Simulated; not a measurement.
Question: The mean radii <r> (bohr) of the occupied orbitals of an atom or ion are listed with their occupations. All-electron calculation, scalar-relativistic Kohn-Sham, BLYP, spin-polarised, spherical densities, finite nucleus; Fermi nuclear charge, rms radius of each element as measured or else 0.836 A^(1/3) + 0.57 fm. Program: a radial shooting solver on a logarithmic mesh with Libxc functionals.

orbital  occ.      <r>
1s down     1  0.01220
1s up       1  0.01220
2s up       1  0.05115
2s down     1  0.05115
2p up       3  0.04872
2p down     3  0.04872
3s up       1   0.1322
3s down     1   0.1322
3p up       3   0.1382
3p down     3   0.1382
3d up       5   0.1262
3d down     5   0.1262
4s up       1   0.2841
4s down     1   0.2841
4p up       3   0.3093
4p down     3   0.3093
4d up       5   0.3197
4d down     5   0.3197
4f up       7   0.3100
4f down     7   0.3100
5s up       1   0.5779
5s down     1   0.5769
5p up       3   0.6543
5p down     3   0.6531
5d up       5   0.7546
5d down     5   0.7534
6s up       1    1.251
6s down     1    1.256
6p up       3    1.559
6p down     3    1.573
5f up       7    1.064
5f down     2    1.076
6d up       2    2.395

Name the element and its charge. Open shells, if any, are filled with parallel spins first.

Answer: Z = 99, einsteinium, charge +2: Es2+ in [Rn] 5f9 6d2. The 1s radius gives Z: for a bare nucleus <r> = (2 gamma + 1)/(2Z) with gamma = sqrt(1 - (Z/c)^2), 0.01203 bohr for Z = 99, and screening makes it slightly larger (0.01220 here). The occupations add up to 97, and the charge is Z minus that.

Time and hardware: the run behind this took 0.55 s (wall time) on one thread (processor not recorded).
